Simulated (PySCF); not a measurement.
**C₆ coefficients of unlike pairs at TPSS**

Calculated with PySCF 2.14 from the dipole response of each species, C₆(A,B) = (3/π) ∫ α_A(iu) α_B(iu) du, in atomic units, from isotropic polarisabilities. For ions this is the dispersion term alone; charge-induced terms of lower order in 1/R come first.

| species | configuration | basis | relativity | α (bohr³) | C₆ (like pair) |
| --- | --- | --- | --- | --- | --- |
| N⁺ | [He] 2s2 2p2 (3P) | aug-cc-pwCVTZ (7s6p4d2f) | none | 3.931 | 8.609 |
| At²⁺ | [Xe] 4f14 5d10 6s2 6p3 (4S) | aug-cc-pVQZ-PP with ECP60MDF (7s7p5d3f2g) | core potential | 15.96 | 130.5 |
| Si³⁺ | [Ne] 3s1 (2S) | aug-cc-pVQZ-DK (7s6p4d3f2g) | spin-free X2C | 7.511 | 14.38 |
| Mn²⁺ | [Ar] 3d5 (6S) | aug-cc-pwCVTZ-DK with one added diffuse shell each of s, p, d, f, g type (11s10p8d5f4g) | spin-free X2C | 4.162 | 12.38 |

(1) Estimate C₆ for Mn²⁺ with At²⁺.

No spin-orbit coupling is included, so At²⁺, close to jj coupling, stand for model states.

The other pairs:

```tsv
pair	C₆
Mn²⁺, N⁺	10.15
Si³⁺, N⁺	10.33
Mn²⁺, Si³⁺	11.60
At²⁺, N⁺	33.48
Si³⁺, At²⁺	40.80
```

## Answers

(1) The integral gives 39.36. The combination rule 2 C_A C_B / (C_A α_B/α_A + C_B α_A/α_B) gives 39.65 and the geometric mean 40.20.
